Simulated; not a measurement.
Polarisability of the actinium ion Ac+, [Rn] 7s2, at imaginary frequency. Method: scalar-relativistic Kohn-Sham, exchange-only LDA, spin-unpolarised, spherical densities, finite nucleus; Fermi nuclear charge, rms radius 5.6697 fm; computed with a radial shooting solver on a logarithmic mesh with Libxc functionals. Response by self-consistent Sternheimer equations with the Hartree and adiabatic exchange-only LDA kernel, the relativistic mass of each level held fixed and spin-orbit coupling left out.

w (hartree)  alpha1(iw) (bohr^3)  alpha2(iw) (bohr^5)
0.00266                    100.4                 2727
0.0143                     99.70                 2619
0.0360                     96.01                 2183
0.0697                     85.87                 1562
0.118                      68.30                 1085
0.186                      48.14                758.6
0.280                      31.54                510.3
0.413                      20.34                322.1
0.605                      13.15                191.3
0.892                      8.338                107.2
1.35                       4.976                55.88
2.12                       2.713                26.14
3.59                       1.298                10.33
6.94                      0.4806                3.088
17.5                      0.1096               0.5303

Static values: alpha1 = 100.4 bohr^3 (14.88 angstrom^3; uncoupled 182.1), alpha2 = 2731 bohr^5, alpha3 = 36370 bohr^7. C6 = 1434, C8 = 135900, triple-dipole C9 = 101000 atomic units. One-pole (London) frequency 4 C6 / (3 alpha1^2) = 0.190 hartree, against 0.313 for minus the highest occupied eigenvalue.

Time and hardware: the run behind this needed 1.4 s of wall time on one thread (processor not recorded).
